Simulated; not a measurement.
Problem. Coulomb parameter of the 5d shell of the gold ion Au3+ in the model configuration [Xe] 4f14 5d6.5 6p1.5, as a second difference U = [E(n + 0.5) + E(n - 0.5) - 2 E(n)] / (0.5)^2 with all orbitals relaxed. "Bare": the charge of the atom changes with n. "Screened": the 6p shell takes up the change at fixed total charge, which measures U(5d,5d) + U(6p,6p) - 2 U(5d,6p). All-electron calculation, Dirac Kohn-Sham, PBEsol, spin-unpolarised, spherical densities, point nucleus; open shells are shared between the two j in proportion to 2j + 1. Program: a radial shooting solver on a logarithmic mesh with Libxc functionals. Estimate both.

Solution. U(bare) = 14.056 eV, U(screened by 6p) = 2.406 eV.

Run times: 5 timed runs behind this took 0.38 to 0.39 s of wall time each (median 0.39 s), on one thread (processor not recorded).
